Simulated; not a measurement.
Input (CCSD(T)/aug-cc-pV(D+d)Z):
A basis named .json is the Basis Set Exchange file of that set.

Input:
```yaml
crystal:
  periodic: [false, false, false]
  atoms:
    - {symbol: C, position_ang: [-1.31183297, 0.06977156, -0.26422823]}
    - {symbol: C, position_ang: [-0.78293718, -1.22049009, -0.19980282]}
    - {symbol: C, position_ang: [0.57853985, -1.37473341, -0.00199234]}
    - {symbol: C, position_ang: [1.30399856, -0.05381982, -0.10481011]}
    - {symbol: S, position_ang: [0.00466937, 1.20671953, 0.27337774]}
    - {symbol: H, position_ang: [-2.30647965, 0.31653229, 0.09102080]}
    - {symbol: H, position_ang: [-1.44092867, -2.08246919, -0.30415000]}
    - {symbol: H, position_ang: [1.10950171, -2.29862096, -0.21041114]}
    - {symbol: H, position_ang: [2.13623777, 0.07858728, 0.59535225]}
    - {symbol: H, position_ang: [1.70034924, 0.15408847, -1.12085492]}
basis:
  gaussian:
    orbitals: aug-cc-pV_D+d_Z.json
total_charge: -1
magnetization: {spin_polarized: false}
correlation: {method: ccsd_t, electrons: outside_noble_gas}
output: {forces: true}
```

End of the output:

```
cycle   3  -20.90891938 eV  change   -1.4e-1 eV  update   2.1e-2
cycle   4  -20.90567847 eV  change    3.2e-3 eV  update   6.9e-3
cycle   5  -20.90229286 eV  change    3.4e-3 eV  update   5.1e-3
cycle   6  -20.90338065 eV  change   -1.1e-3 eV  update   2.8e-3
cycle   7  -20.90307300 eV  change    3.1e-4 eV  update   1.9e-3
cycle   8  -20.90272738 eV  change    3.5e-4 eV  update   1.2e-3
cycle   9  -20.90314095 eV  change   -4.1e-4 eV  update   6.3e-4
cycle  10  -20.90335832 eV  change   -2.2e-4 eV  update   3.2e-4
cycle  11  -20.90310926 eV  change    2.5e-4 eV  update   1.5e-4
cycle  12  -20.90314636 eV  change   -3.7e-5 eV  update   9.1e-5
cycle  13  -20.90316087 eV  change   -1.5e-5 eV  update   4.6e-5
cycle  14  -20.90318507 eV  change   -2.4e-5 eV  update   2.3e-5
cycle  15  -20.90320661 eV  change   -2.2e-5 eV  update   1.0e-5
cycle  16  -20.90320846 eV  change   -1.8e-6 eV  update   5.4e-6
cycle  17  -20.90320777 eV  change    6.8e-7 eV  update   3.1e-6
cycle  18  -20.90320749 eV  change    2.9e-7 eV  update   1.7e-6
perturbative correction -0.99400415 eV, -0.0365289787 hartree
the calculation of the forces begins
Total energy: -15038.53709064 eV, -552.6560445946 hartree
Atom 0 at    -1.311833     0.069772    -0.264228 Å, force    -0.028791     0.862541    -0.350561 eV/Å
Atom 1 at    -0.782937    -1.220490    -0.199803 Å, force    -0.432131    -0.615921    -0.053325 eV/Å
Atom 2 at     0.578540    -1.374733    -0.001992 Å, force     0.645899    -0.166434     0.335656 eV/Å
Atom 3 at     1.303999    -0.053820    -0.104810 Å, force    -0.017249     0.263801    -0.065074 eV/Å
Atom 4 at     0.004669     1.206720     0.273378 Å, force     0.008077     0.294337     0.222703 eV/Å
Atom 5 at    -2.306480     0.316532     0.091021 Å, force    -0.471153     0.099673     0.148313 eV/Å
Atom 6 at    -1.440929    -2.082469    -0.304150 Å, force    -0.297825    -0.381616    -0.047536 eV/Å
Atom 7 at     1.109502    -2.298621    -0.210411 Å, force     0.242959    -0.443390    -0.078247 eV/Å
Atom 8 at     2.136238     0.078587     0.595352 Å, force     0.284934     0.039925     0.294670 eV/Å
Atom 9 at     1.700349     0.154088    -1.120855 Å, force     0.065281     0.047084    -0.406600 eV/Å
Dipole moment:     0.270571     0.007499     0.031702 e Å
```

It need not be the lowest isomer of its formula. Whether it binds its extra electron was not tested at this geometry.
